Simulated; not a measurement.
The numbers below are computed, except where a source is named.
Cf, configuration [Rn] 5f10 7s2.

Level of theory: scalar-relativistic Kohn-Sham, PBEsol, spin-polarised, spherical densities, finite nucleus; open shells are filled with parallel spins first (spin-orbit coupling, left out, can overturn this in heavy ions); Fermi nuclear charge, rms radius 5.84 fm (estimated from 0.836 A^(1/3) + 0.57 fm) (a radial shooting solver on a logarithmic mesh with Libxc functionals).

Energy parts (eV):
part                       energy
total                  -895399.94
kinetic                1082198.81
electron-nucleus      -2293838.98
Hartree                 330453.63
exchange-correlation    -14213.40

Orbitals (lengths in bohr, moments of r in powers of bohr; <r^-3> diverges for s and p1/2):
[
 {"orbital": "1s up", "occ.": "1", "eigenvalue (eV)": "-135443.5", "<r>": "0.01240", "<r^-3>": "-"},
 {"orbital": "1s down", "occ.": "1", "eigenvalue (eV)": "-135443.5", "<r>": "0.01240", "<r^-3>": "-"},
 {"orbital": "2s up", "occ.": "1", "eigenvalue (eV)": "-25959.66", "<r>": "0.05200", "<r^-3>": "-"},
 {"orbital": "2s down", "occ.": "1", "eigenvalue (eV)": "-25959.64", "<r>": "0.05200", "<r^-3>": "-"},
 {"orbital": "2p up", "occ.": "3", "eigenvalue (eV)": "-21064.80", "<r>": "0.04936", "<r^-3>": "62420"},
 {"orbital": "2p down", "occ.": "3", "eigenvalue (eV)": "-21064.78", "<r>": "0.04936", "<r^-3>": "62430"},
 {"orbital": "3s up", "occ.": "1", "eigenvalue (eV)": "-6684.976", "<r>": "0.1344", "<r^-3>": "-"},
 {"orbital": "3s down", "occ.": "1", "eigenvalue (eV)": "-6684.473", "<r>": "0.1344", "<r^-3>": "-"},
 {"orbital": "3p up", "occ.": "3", "eigenvalue (eV)": "-5345.757", "<r>": "0.1401", "<r^-3>": "15520"},
 {"orbital": "3p down", "occ.": "3", "eigenvalue (eV)": "-5345.226", "<r>": "0.1401", "<r^-3>": "15530"},
 {"orbital": "3d up", "occ.": "5", "eigenvalue (eV)": "-4292.296", "<r>": "0.1278", "<r^-3>": "1622"},
 {"orbital": "3d down", "occ.": "5", "eigenvalue (eV)": "-4291.873", "<r>": "0.1278", "<r^-3>": "1622"},
 {"orbital": "4s up", "occ.": "1", "eigenvalue (eV)": "-1763.444", "<r>": "0.2890", "<r^-3>": "-"},
 {"orbital": "4s down", "occ.": "1", "eigenvalue (eV)": "-1763.105", "<r>": "0.2890", "<r^-3>": "-"},
 {"orbital": "4p up", "occ.": "3", "eigenvalue (eV)": "-1326.951", "<r>": "0.3141", "<r^-3>": "4222"},
 {"orbital": "4p down", "occ.": "3", "eigenvalue (eV)": "-1326.657", "<r>": "0.3141", "<r^-3>": "4221"},
 {"orbital": "4d up", "occ.": "5", "eigenvalue (eV)": "-926.0301", "<r>": "0.3248", "<r^-3>": "407.1"},
 {"orbital": "4d down", "occ.": "5", "eigenvalue (eV)": "-925.7028", "<r>": "0.3247", "<r^-3>": "407.1"},
 {"orbital": "4f up", "occ.": "7", "eigenvalue (eV)": "-515.3693", "<r>": "0.3157", "<r^-3>": "93.37"},
 {"orbital": "4f down", "occ.": "7", "eigenvalue (eV)": "-514.8720", "<r>": "0.3156", "<r^-3>": "93.37"},
 {"orbital": "5s up", "occ.": "1", "eigenvalue (eV)": "-401.9673", "<r>": "0.5897", "<r^-3>": "-"},
 {"orbital": "5s down", "occ.": "1", "eigenvalue (eV)": "-400.4139", "<r>": "0.5889", "<r^-3>": "-"},
 {"orbital": "5p up", "occ.": "3", "eigenvalue (eV)": "-262.9790", "<r>": "0.6675", "<r^-3>": "1070"},
 {"orbital": "5p down", "occ.": "3", "eigenvalue (eV)": "-261.0113", "<r>": "0.6665", "<r^-3>": "1075"},
 {"orbital": "5d up", "occ.": "5", "eigenvalue (eV)": "-127.3990", "<r>": "0.7737", "<r^-3>": "86.03"},
 {"orbital": "5d down", "occ.": "5", "eigenvalue (eV)": "-125.1024", "<r>": "0.7727", "<r^-3>": "86.51"},
 {"orbital": "5f up", "occ.": "7", "eigenvalue (eV)": "-5.0642", "<r>": "1.188", "<r^-3>": "9.693"},
 {"orbital": "5f down", "occ.": "3", "eigenvalue (eV)": "-2.8929", "<r>": "1.230", "<r^-3>": "9.414"},
 {"orbital": "6s up", "occ.": "1", "eigenvalue (eV)": "-57.0760", "<r>": "1.300", "<r^-3>": "-"},
 {"orbital": "6s down", "occ.": "1", "eigenvalue (eV)": "-55.0020", "<r>": "1.307", "<r^-3>": "-"},
 {"orbital": "6p up", "occ.": "3", "eigenvalue (eV)": "-24.8690", "<r>": "1.650", "<r^-3>": "160.2"},
 {"orbital": "6p down", "occ.": "3", "eigenvalue (eV)": "-23.4038", "<r>": "1.672", "<r^-3>": "154.1"},
 {"orbital": "7s up", "occ.": "1", "eigenvalue (eV)": "-4.0806", "<r>": "3.884", "<r^-3>": "-"},
 {"orbital": "7s down", "occ.": "1", "eigenvalue (eV)": "-3.8980", "<r>": "3.971", "<r^-3>": "-"}
]

The highest occupied level is 5f down at -2.893 eV. For comparison, the ionisation energy in NIST's Atomic Spectra Database is 6.282 eV (measured). In exact Kohn-Sham theory the highest level is minus the ionisation energy, but local and semilocal functionals leave it too shallow, through self-interaction and a potential that decays too fast; potentials with the right tail come closer. Summed over all electrons, <r^2> = 90.62 bohr^2, which gives a Langevin (diamagnetic) susceptibility term of -71.8 x 10^-6 cm^3/mol.

Time and hardware: the run behind this needed 0.35 s of wall time on one thread (processor not recorded).
